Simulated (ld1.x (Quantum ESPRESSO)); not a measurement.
# Scattering properties, PAW potential for P (Z = 15)

P (Z = 15), PAW, made with ld1.x (Quantum ESPRESSO) 7.5 (LDA (PZ), scalar-relativistic). Core [He], reference 2s2 2p6 3s2 3p3. Waves: 2s (bound): rcut 0.75, rcutus 1.00 bohr; 3s (bound): rcut 0.75, rcutus 1.00 bohr; 2p (bound): rcut 0.75, rcutus 1.00 bohr; 3p (bound): rcut 0.75, rcutus 1.00 bohr; 3d channel at -0.05 Ry: rcut 0.65, rcutus 0.85 bohr; 3d channel at 0.75 Ry: rcut 0.65, rcutus 0.85 bohr. Local part: all-electron potential smoothed inside 0.65 bohr (lloc = -1). Core correction: Bessel-smoothed model core inside 0.80 bohr. Augmentation charge: BG, radius 0.70 bohr.

The phase is arctan(r·u′/u) with u = r·R(r), unwrapped; energies in Ry, scanned from -15 to 5 Ry. A pole is an energy at which the radial function vanishes at the test radius. The pseudo phase is shifted by a multiple of π to meet the all-electron one at the reference energy, and phase errors are pseudo minus all-electron; the curves can meet again beyond the range given. Levels narrower than the energy grid can be missing from the lists of poles.

For each channel, where are the poles, and over which energies does the pseudopotential scatter like the atom?

```csv
channel,radius (bohr),reference energy (Ry),"poles, all-electron","poles, pseudo",unbroken range about the reference energy with phases within 0.05 rad,phase error 1 Ry above the reference energy (rad)
s,1.10,-1.03,-11.96,-11.96,the whole range,+0.000
p,1.10,-0.41,-8.45,-8.46,below 2.9,-0.001
d,1.10,-0.05,none,none,the whole range,+0.000
```

The ghost test of this file was not conclusive. Its overlap operator is not positive definite in a basis up to 400 Ry (lowest eigenvalue s -0.09), so the file is unfit for use: the generalised eigenproblem breaks down once the basis is large enough, and its test numbers describe a broken file.

Phases in the d channel:

| E (Ry) | all-electron | pseudo |
| --- | --- | --- |
| -15.00 | 1.342 | 1.341 |
| -14.04 | 1.334 | 1.334 |
| -13.08 | 1.326 | 1.326 |
| -12.12 | 1.318 | 1.317 |
| -11.16 | 1.308 | 1.308 |
| -10.20 | 1.297 | 1.297 |
| -9.24 | 1.284 | 1.284 |
| -8.28 | 1.270 | 1.270 |
| -7.32 | 1.254 | 1.254 |
| -6.36 | 1.235 | 1.235 |
| -5.40 | 1.213 | 1.213 |
| -4.44 | 1.186 | 1.186 |
| -3.48 | 1.152 | 1.152 |
| -2.52 | 1.110 | 1.110 |
| -1.56 | 1.055 | 1.055 |
| -0.60 | 0.980 | 0.980 |
| 0.36 | 0.874 | 0.874 |
| 1.32 | 0.713 | 0.713 |
| 2.28 | 0.462 | 0.462 |
| 3.24 | 0.080 | 0.079 |
| 4.20 | -0.383 | -0.385 |

Time and hardware: the calculation behind this took 1.9 s of wall time on one thread (processor not recorded).
